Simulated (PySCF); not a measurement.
Isomers of C2H11NSi2.

All values: CAM-B3LYP/def2-SVPD (PySCF) at GFN2-xTB geometries, gas phase, one conformer each. Core orbitals are frozen in the response; Δα² is half the sum of the squared differences of the principal polarisabilities.

Task: Rank by HOMO–LUMO gap, highest first.
A. `[NH2:1][SiH2:2][CH2:3][CH2:4][SiH3:5]` with H–N1–Si2–C3 47° and -175°, N1–Si2–C3–C4 -167°, Si2–C3–C4–Si5 -69°
B. `[CH3:1][NH:2][SiH2:3][SiH2:4][CH3:5]` with C1–N2–Si3–Si4 -179°, N2–Si3–Si4–C5 50°
C. `[CH3:1][NH:2][SiH2:3][CH2:4][SiH3:5]` with C1–N2–Si3–C4 -54°, N2–Si3–C4–Si5 -53°
D. `[CH3:1][N:2]([CH3:3])[SiH2:4][SiH3:5]` with C1–N2–Si4–Si5 74°
E. `[CH3:1][CH2:2][Si@@H:3]([NH2:4])[SiH3:5]` with C1–C2–Si3–N4 63°, C2–Si3–N4–H -47° and 174°

Result: A (9.81 eV), E (9.60 eV), C (9.24 eV), B (8.96 eV), D (8.41 eV).

Task: Rank by dipole moment, lowest first.
A. `[NH2:1][SiH2:2][CH2:3][CH2:4][SiH3:5]` with H–N1–Si2–C3 47° and -175°, N1–Si2–C3–C4 -167°, Si2–C3–C4–Si5 -69°
B. `[CH3:1][Si@@H:2]([NH2:3])[CH2:4][SiH3:5]` with C1–Si2–N3–H -50° and 172°, C1–Si2–C4–Si5 -177°
C. `[CH3:1][SiH:2]([CH3:3])[SiH2:4][NH2:5]` with C1–Si2–Si4–N5 64°, Si2–Si4–N5–H -172° and 51°

Result: B (0.70 D), C (1.24 D), A (1.53 D).

All values together:

```tsv
SMILES	μ (D)	HOMO (eV)	LUMO (eV)	α (Å³)	Δα (Å³)
CN[SiH2][SiH2]C	1.22	-8.09	0.87	13.32	3.62
C[SiH](C)[SiH2]N	1.24	-8.59	0.68	13.20	2.19
CN[SiH2]C[SiH3]	1.15	-8.13	1.11	12.76	2.22
CC[SiH2][SiH2]N	1.31	-8.70	0.57	13.14	2.58
N[SiH2]CC[SiH3]	1.53	-8.75	1.06	12.71	3.02
CC[Si@@H](N)[SiH3]	1.26	-8.65	0.95	13.30	3.75
C[Si@@H](N)C[SiH3]	0.70	-8.73	1.10	12.81	3.43
CCN([SiH3])[SiH3]	0.76	-8.22	1.06	12.44	1.92
CC[SiH2]N[SiH3]	1.23	-8.61	0.94	12.58	3.97
CN(C)[SiH2][SiH3]	0.80	-7.56	0.86	13.43	2.79
```

Conformers: `[CH3:1][NH:2][SiH2:3][SiH2:4][CH3:5]` with C1–N2–Si3–Si4 -179°, N2–Si3–Si4–C5 50°; `[CH3:1][SiH:2]([CH3:3])[SiH2:4][NH2:5]` with C1–Si2–Si4–N5 64°, Si2–Si4–N5–H -172° and 51°; `[CH3:1][NH:2][SiH2:3][CH2:4][SiH3:5]` with C1–N2–Si3–C4 -54°, N2–Si3–C4–Si5 -53°; `[CH3:1][CH2:2][SiH2:3][SiH2:4][NH2:5]` with C1–C2–Si3–Si4 54°, C2–Si3–Si4–N5 28°, Si3–Si4–N5–H 48° and -175°; `[NH2:1][SiH2:2][CH2:3][CH2:4][SiH3:5]` with H–N1–Si2–C3 47° and -175°, N1–Si2–C3–C4 -167°, Si2–C3–C4–Si5 -69°; `[CH3:1][CH2:2][Si@@H:3]([NH2:4])[SiH3:5]` with C1–C2–Si3–N4 63°, C2–Si3–N4–H -47° and 174°; `[CH3:1][Si@@H:2]([NH2:3])[CH2:4][SiH3:5]` with C1–Si2–N3–H -50° and 172°, C1–Si2–C4–Si5 -177°; `[CH3:1][CH2:2][N:3]([SiH3:4])[SiH3:5]` with C1–C2–N3–Si4 -81°; `[CH3:1][CH2:2][SiH2:3][NH:4][SiH3:5]` with C1–C2–Si3–N4 -176°, C2–Si3–N4–Si5 -177°; `[CH3:1][N:2]([CH3:3])[SiH2:4][SiH3:5]` with C1–N2–Si4–Si5 74°.

Run times: 10 timed runs behind this (TDDFT CAM-B3LYP/def2-SVPD; inputs of 16 atoms) took 15 to 72 s of wall time each (median 55 s), on one thread of various AMD EPYC, Arm Neoverse and Intel Xeon processors (where recorded). Some hosts were shared, so the times are rough.
